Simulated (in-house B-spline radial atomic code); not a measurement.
Settings and results of a run for Md⁴⁺. Level of theory: Dirac-Hartree-Fock, average of configuration, Fermi nucleus of rms radius 5.89206 fm, speed of light scaled by 0.98; calculated with a B-spline radial code for spherical atoms.

Command:
```bash
python run_scf.py task.json out
```
Settings (nuclear radius in fm, mass in u):
```
Z                101
configuration    [Rn] 5f11
hamiltonian      dirac
method           hf
spin_polarised   False
nucleus          fermi
rms_radius       5.89206
atomic_mass      258.09843
speed_of_light   134.295279102
```

Output (hartree, bohr):
```
 radial grid: 73 intervals, B-splines of order 8, outer radius 40.8511 bohr

 iter        energy (Eh)    residual
    1      -35987.915947    2.70e+00
    2      -36004.425265    6.33e-01
    3      -36012.767632    1.82e-01
    4      -36013.284748    6.06e-02
    5      -36013.341878    1.84e-02
    6      -36013.347543    4.48e-03
    7      -36013.347943    1.45e-03
    8      -36013.348026    3.69e-04
    9      -36013.348029    1.05e-05
   10      -36013.348029    1.98e-06
   11      -36013.348029    4.58e-08

 total energy                    -36013.34803
 kinetic                           47442.0705
 electron-nucleus                 -95944.8092
 electron-electron                 12489.3907

 orbital      occ     eigenvalue          <r>       <r^2>       <1/r>     <1/r^2>       r_max    small
 1s1/2      2.000     -5444.9942     0.011653 0.000194385     149.716     68048.5    0.006621  1.67e-01
 2s1/2      2.000     -1069.2905    0.0479786  0.00280853     38.9269     12113.4     0.04124  4.03e-02
 2p1/2      2.000     -1033.9149    0.0381591   0.0018808     38.9747     4071.42     0.02833  4.06e-02
 2p3/2      4.000      -792.5973    0.0502424  0.00308248     25.4648     895.321     0.03901  3.24e-02
 3s1/2      2.000      -282.4612     0.125945    0.018345     13.9014     2912.67      0.1175  1.40e-02
 3p1/2      2.000      -266.2622     0.117573   0.0162971     13.8207     1028.59       0.108  1.40e-02
 3p3/2      4.000      -208.7798     0.139133    0.022563     10.2487      230.75      0.1289  1.16e-02
 3d3/2      4.000      -184.0179     0.119449   0.0167652     10.1274     130.123     0.09839  1.15e-02
 3d5/2      6.000      -173.3743     0.125569   0.0183944     9.50382      111.21      0.1037  1.09e-02
 4s1/2      2.000       -78.8998     0.272049    0.083731      5.9196     815.792       0.261  5.24e-03
 4p1/2      2.000       -71.3280     0.268926   0.0825083     5.81221     286.612      0.2562  5.14e-03
 4p3/2      4.000       -55.4762     0.308777    0.108394     4.62644     66.4144      0.2948  4.28e-03
 4d3/2      4.000       -43.6907     0.302466    0.105414     4.44485     36.2619      0.2817  4.04e-03
 4d5/2      6.000       -40.9381     0.313879    0.113273     4.22501     31.0981      0.2924  3.83e-03
 5s1/2      2.000       -20.2721     0.555688    0.345264     2.65238     220.587      0.5319  1.79e-03
 5p1/2      2.000       -17.0472     0.572003    0.367545     2.54025     74.5598      0.5422  1.68e-03
 5p3/2      4.000       -12.9354     0.654184    0.480359     2.09848     17.5183      0.6177  1.36e-03
 4f5/2      6.000       -25.4516     0.296646    0.102129     3.97555      19.029       0.244  3.45e-03
 4f7/2      8.000       -24.6956     0.302074    0.105737     3.89378     18.1652      0.2486  3.37e-03
 5d3/2      4.000        -8.1748     0.714557    0.579826     1.87692     8.59396       0.653  1.13e-03
 5d5/2      6.000        -7.5625     0.742677    0.626111     1.78916     7.33688       0.677  1.05e-03
 6s1/2      2.000        -4.4820      1.20683     1.62686     1.12482     46.9697        1.11  4.57e-04
 6p1/2      2.000        -3.3787       1.3097     1.92316     1.02621     14.4503       1.187  3.91e-04
 6p3/2      4.000        -2.6083      1.54502     2.67156    0.836582     3.15661        1.39  2.77e-04
 5f5/2      4.714        -2.2943     0.978519     1.13606      1.3375     3.05693      0.7874  6.28e-04
 5f7/2      6.286        -2.2009      1.00546     1.20164     1.30032     2.86753      0.8039  5.98e-04
```


For the Dirac Hamiltonian the kinetic term is c α·p + (β - 1)c².

Time and hardware: the calculation behind this needed 1.2 s of wall time on one thread (processor not recorded).
